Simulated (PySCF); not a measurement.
Calculated NMR data

[PySCF: GFN2-xTB structure; GIAO PBE0/pcSseg-1 shieldings; gas phase; rapidly exchanging positions averaged; one computed conformer; non-relativistic]

References, each an isolated molecule treated in the same way: TMS for $^{1}$H and $^{13}$C. Where no couplings were computed, multiplicities follow the n + 1 count of equivalent neighbours, and m marks all less simple cases (inequivalent or close neighbours, rings, F or P nearby). Shifts are as computed. Against solution values, carbons near 30 ppm lie about +3 ppm off and those near 130 ppm about +5 ppm. Of 1211 compounds with measured shifts, 218 miss one by over three times the rms of a fit or turn the order of signals round; such compounds aren't used in these exercises.

Compound 1 (C8H8O). $^{1}$H NMR (400 MHz, computed): δ 5.36 (s, 2H), 2.92 (s, 1H), 2.89 (s, 2H), 2.45 (s, 3H). $^{13}$C{$^{1}$H} NMR (computed): δ 233.2 (C), 207.8 (C), 92.0 (CH), 87.5 (C), 84.0 (C), 82.3 (CH2), 50.7 (CH2), 33.4 (CH3). Structure: `CC(CC(C#C)=C=C)=O`.

Compound 2 (C8H8O). $^{1}$H NMR (400 MHz, computed): δ 7.51 (d, 1H), 7.37 (m, 1H), 7.04 (m, 1H), 6.96 (d, 1H), 4.77 (m, 2H), 3.37 (m, 2H). $^{13}$C{$^{1}$H} NMR (computed): δ 168.3 (C), 133.4 (CH), 131.0 (C), 130.2 (CH), 124.5 (CH), 114.1 (CH), 72.5 (CH2), 33.5 (CH2). Structure: 2,3-dihydrobenzofuran (SMILES c1ccc2c(c1)CCO2).

Cost: of two timed runs behind this (PBE0/pcSseg-1 NMR shielding; inputs of 17 atoms), the shorter took 20 s of wall time and the longer 33 s, on one thread of AMD EPYC 9R45 (where recorded). Some hosts were shared with other jobs, which can slow a run.
